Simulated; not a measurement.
Start from `FC#[C][GeH2][SiH3]` and change one atom or group to get `FC#C[TeH]`.

PBE0-D4/def2-TZVP geometries, multiplicity 1.

Elements past krypton have def2 core potentials. Scalar relativity is left out up to krypton.

```json
{"property": "size of the dipole moment (B3LYP/def2-TZVPP) / D", "`FC#[C][GeH2][SiH3]`": "0.69"}
{"property": "HOMO energy (PBE/def2-TZVPP) / eV", "`FC#[C][GeH2][SiH3]`": "-6.52"}
{"property": "HOMO energy (PBE0/def2-TZVPP) / eV", "`FC#[C][GeH2][SiH3]`": "-7.72"}
{"property": "size of the dipole moment (ωB97M-V/def2-TZVPP) / D", "`FC#[C][GeH2][SiH3]`": "0.67"}
{"property": "ideal-gas entropy at 298 K and 1 bar (rigid rotor, harmonic PBE0-D4/def2-TZVP) / J/(mol·K)", "`FC#[C][GeH2][SiH3]`": "377"}
{"property": "HOMO–LUMO gap (PBE/def2-TZVPP) / eV", "`FC#[C][GeH2][SiH3]`": "5.82"}
```

(1) What does the change do to each property? (Estimate.)

## Answers

(1) Computed: 
```json
{"property": "size of the dipole moment (B3LYP/def2-TZVPP) / D", "`FC#C[TeH]`": "0.83", "shift": "0.14"}
{"property": "HOMO energy (PBE/def2-TZVPP) / eV", "`FC#C[TeH]`": "-5.32", "shift": "1.20"}
{"property": "HOMO energy (PBE0/def2-TZVPP) / eV", "`FC#C[TeH]`": "-6.39", "shift": "1.33"}
{"property": "size of the dipole moment (ωB97M-V/def2-TZVPP) / D", "`FC#C[TeH]`": "0.76", "shift": "0.09"}
{"property": "ideal-gas entropy at 298 K and 1 bar (rigid rotor, harmonic PBE0-D4/def2-TZVP) / J/(mol·K)", "`FC#C[TeH]`": "312", "shift": "-65"}
{"property": "HOMO–LUMO gap (PBE/def2-TZVPP) / eV", "`FC#C[TeH]`": "3.49", "shift": "-2.33"}
```

With PBE0 the HOMO rises by 1.33 eV and the LUMO falls by 1.17 eV, so the gap narrows by about 2.50 eV. PBE moves the HOMO by 1.20 eV and ωB97M-V by 1.37 eV. The zero-point energy changes by -90.9 kJ/mol with -15 modes. Dipoles are sizes alone; their direction can turn. Modes under 60 cm⁻¹, often nearly free rotors, make the harmonic entropy too high.

B3LYP here is the variant with VWN-RPA as its local correlation; programs differ in this.

Spin–orbit coupling is left out; it splits and shifts lone-pair levels of the heavy atoms by tenths of an eV.

Positive LUMOs are unbound, so they and the gaps depend on the basis.

Wall-clock times of runs on species here (5 to 10 atoms): PBE0-D4/def2-TZVPP single point (2 runs), 2.2 to 3.6 s each; wB97M-V/def2-TZVPP single point (2 runs), 9 to 14 s each; B97M-V/def2-TZVPP single point (2 runs), 7 to 21 s each; PBE0-D4/def2-TZVP relaxation (2 runs), 23 to 27 s each; PBE0-D4/def2-TZVP vibrational analysis (2 runs), 65 s to 9.3 min each. They ran on 2 to 4 threads of Arm Neoverse V1 (where recorded). Some hosts were shared with other jobs. The program was a development build.
